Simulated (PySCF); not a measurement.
Molecule: `[C@@H]1(OC)CC[C@@H]1Br`, C₅H₉BrO.

Bonds (- single, = double, # triple, : aromatic): C1-O2, O2-C3, C3-C4, C4-C5, C5-C6, C6-Br7, C6-C3. C1 carries H8, H9, H10; C3 carries H11; C4 carries H12, H13; C5 carries H14, H15; C6 carries H16. Stereochemistry as in CO[C@@H]1CC[C@@H]1Br. H13, H15 are cis to O2 on the ring; H12, H14 are trans to O2 on the ring.

Frames of a GFN2-xTB Langevin trajectory at 400 K; GIAO PBE0/pcSseg-1 shieldings in PySCF, gas phase, non-relativistic; equivalent atoms averaged within each frame.

Scale: TMS for $^{13}$C (σ = 186.93 ppm), $^{1}$H (σ = 31.72 ppm); $^{17}$O (σ = 336.08 ppm) vs H2O; $^{79}$Br (σ = 2622.05 ppm) vs HBr (reference shieldings calculated alike). The references are static minima.

Q: How do the shifts (ppm) fluctuate along the trajectory?

A: 
```csv
time (fs),C3,C6,C1,C4,C5,O2,Br7,H16,H11,H8/H9/H10
optimised geometry,76.7,64.6,58.2,29.9,27.5,55.9,345,4.56,3.68,3.39
250,83.9,73.7,58.6,25.6,23.6,59.8,385,5.02,4.17,3.07
425,79.4,73.5,70.3,37.0,28.4,43.3,443,4.47,4.28,3.68
625,81.4,49.9,51.8,38.1,32.6,26.6,385,5.07,4.63,3.25
800,82.1,76.0,55.0,26.4,23.3,61.1,327,4.66,5.05,3.30
1000,80.7,72.4,68.3,26.5,30.1,66.3,457,4.46,3.86,4.18
mean of frames,81.5,69.1,60.8,30.7,27.6,51.4,399,4.74,4.40,3.49
standard deviation,1.7,10.8,8.2,6.2,4.1,16.4,52,0.29,0.46,0.44
```

5 frames give an uncertainty of the mean of about the standard deviation over 2.2 at best, since frames this close in time may not be independent; classical motion lacks zero-point vibration, and the reference would need the same averaging.

Cost: 6 timed runs behind this (PBE0/pcSseg-1 NMR shielding; inputs of 16 atoms) took 27 to 81 s of wall time each (median 27 s), on one thread of Intel Xeon Platinum 8488C (where recorded). Some hosts were shared with other jobs.
